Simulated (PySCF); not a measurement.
Species: C2HBrN2O.
InChI=1S/C2HBrN2O/c3-2-4-1-5-6-2/h1H

Method: EOM-IP-CCSD/aug-cc-pVDZ in PySCF, restricted Hartree–Fock reference, 14 core orbitals frozen, non-relativistic, gas phase, PBE0-D3(BJ)/def2-SVP geometry.

The vertical ionisation energies are 10.61, 11.32, 12.05, 12.35, 12.75, 12.88, 15.09, 15.45 eV.

Task: Which Hartree–Fock orbital leads each hole, and what is its Koopmans value −ε?

Result: 
```csv
leading hole (HF orbital),Koopmans (eV),EOM-IP-CCSD (eV),change (eV),one-hole share
HOMO,11.03,10.61,-0.42,0.95
HOMO-1,12.51,11.32,-1.19,0.94
HOMO-3,13.65,12.05,-1.60,0.95
HOMO-2,13.23,12.35,-0.88,0.94
HOMO-5,14.83,12.75,-2.08,0.93
HOMO-4,13.83,12.88,-0.95,0.94
HOMO-6,16.50,15.09,-1.41,0.95
HOMO-7,17.03,15.45,-1.58,0.95
```

Task: Does the order of the lines follow the orbital energies?

Result: No: the HOMO-3 hole (12.05 eV) falls below the HOMO-2 hole (12.35 eV); the HOMO-5 hole (12.75 eV) falls below the HOMO-4 hole (12.88 eV). The corrections run from -2.08 to -0.42 eV, with a mean of -1.26 eV over the 8 lines; no line lies above its Koopmans value.

Task: At what kinetic energies would He II light (40.81 eV) eject these electrons?

Result: 30.20 eV (HOMO), 29.49 eV (HOMO-1), 28.76 eV (HOMO-3), 28.46 eV (HOMO-2), 28.06 eV (HOMO-5), 27.93 eV (HOMO-4), 25.72 eV (HOMO-6), 25.36 eV (HOMO-7).

Task: What total energy has the lowest final state, and which wavelength reaches it?

Result: E(CCSD) + ionisation energy = -2833.37996 + 0.39008 = -2832.98988 Eh, at the geometry of the initial state. The threshold wavelength is 1239.84 eV nm/10.61 eV = 116.9 nm.

Lines less than 0.15 eV apart could change places at a higher level. One root was sought for each valence orbital with −ε under 21 eV, eight at most, so deeper holes and satellites are missing; no vibrational structure.

Time and hardware: the PySCF run behind this (7 atoms in its input) needed 8.4 min of wall time on one thread of Arm Neoverse V2, with a peak memory of 2.9 GiB. The host was shared with other jobs.
